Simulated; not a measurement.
Values are calculated unless marked as measured or tabulated.
Fl, configuration [Rn] 5f14 6d10 7s2 7p2 (a chosen configuration; the ground configuration is not known). Level of theory: non-relativistic Kohn-Sham, PBEsol, spin-polarised, spherical densities, point nucleus; open shells are filled with parallel spins first (spin-orbit coupling, left out, can overturn this in heavy ions); relativity is left out, which matters for an element this heavy (a radial shooting solver on a logarithmic mesh with Libxc functionals).

Local quantities along the radius. ELF = 1/(1 + alpha^2) is the electron localisation function; alpha = (tau - tau_W)/tau_unif compares the Pauli kinetic energy density with that of the uniform gas (summed over spins); s = |grad rho|/(2 (3 pi^2)^(1/3) rho^(4/3)) is the reduced gradient.

| r (bohr) | ELF | alpha | s |
|---|---|---|---|
| 0.0004402 | 0.999 | 0.02412 | 0.3718 |
| 0.0006111 | 0.999 | 0.02541 | 0.3766 |
| 0.0008416 | 0.999 | 0.02727 | 0.3832 |
| 0.001168 | 0.999 | 0.03014 | 0.3926 |
| 0.001622 | 0.999 | 0.03465 | 0.4061 |
| 0.002233 | 0.998 | 0.04184 | 0.4247 |
| 0.0031 | 0.997 | 0.05468 | 0.4520 |
| 0.00427 | 0.994 | 0.07843 | 0.4900 |
| 0.005927 | 0.983 | 0.1301 | 0.5448 |
| 0.008228 | 0.939 | 0.2554 | 0.6152 |
| 0.01133 | 0.755 | 0.5689 | 0.6706 |
| 0.01573 | 0.415 | 1.186 | 0.5979 |
| 0.02184 | 0.370 | 1.306 | 0.3478 |
| 0.03007 | 0.613 | 0.7948 | 0.2655 |
| 0.04174 | 0.680 | 0.6863 | 0.3666 |
| 0.05795 | 0.443 | 1.121 | 0.3826 |
| 0.0798 | 0.483 | 1.035 | 0.2208 |
| 0.1108 | 0.644 | 0.7427 | 0.3150 |
| 0.1526 | 0.385 | 1.265 | 0.3236 |
| 0.2118 | 0.614 | 0.7934 | 0.2040 |
| 0.294 | 0.579 | 0.8526 | 0.5015 |
| 0.4049 | 0.310 | 1.493 | 0.2041 |
| 0.562 | 0.714 | 0.6328 | 0.3226 |
| 0.7802 | 0.372 | 1.299 | 0.5433 |
| 1.074 | 0.555 | 0.8956 | 0.3742 |
| 1.492 | 0.629 | 0.7675 | 0.6455 |
| 2.07 | 0.307 | 1.502 | 0.9027 |
| 2.851 | 0.438 | 1.133 | 0.8731 |
| 3.958 | 0.703 | 0.6507 | 1.289 |
| 5.451 | 0.454 | 1.097 | 2.580 |
| 7.567 | 0.068 | 3.688 | 6.260 |
| 10.5 | 0.002 | 22.34 | 21.19 |

On this mesh the ELF has minima near r = 0.018, 0.068, 0.15, 0.34, 0.92, 2.4 bohr, which separate the shells, and maxima near 0.036 (0.69), 0.11 (0.64), 0.25 (0.71), 0.56 (0.71), 1.3 (0.68), 4.0 (0.70).

Self-consistent cycle (total energy in hartree, residual of the potential): 1: -42688.23451, 7e+00; 2: -42689.81349, 4e+00; 3: -42690.26294, 8e-01; 4: -42690.26755, 9e-02; 5: -42690.26843, 5e-03; 6: -42690.26844, 9e-04; 7: -42690.26844, 4e-04; 8: -42690.26844, 7e-06; 9: -42690.26844, 1e-06; 10: -42690.26844, 6e-07; 11: -42690.26844, 3e-07; 12: -42690.26844, 1e-07; 13: -42690.26844, 6e-09.

The calculation behind this took 0.41 s of wall time on one thread of Arm Neoverse N1. The host was shared with other jobs.
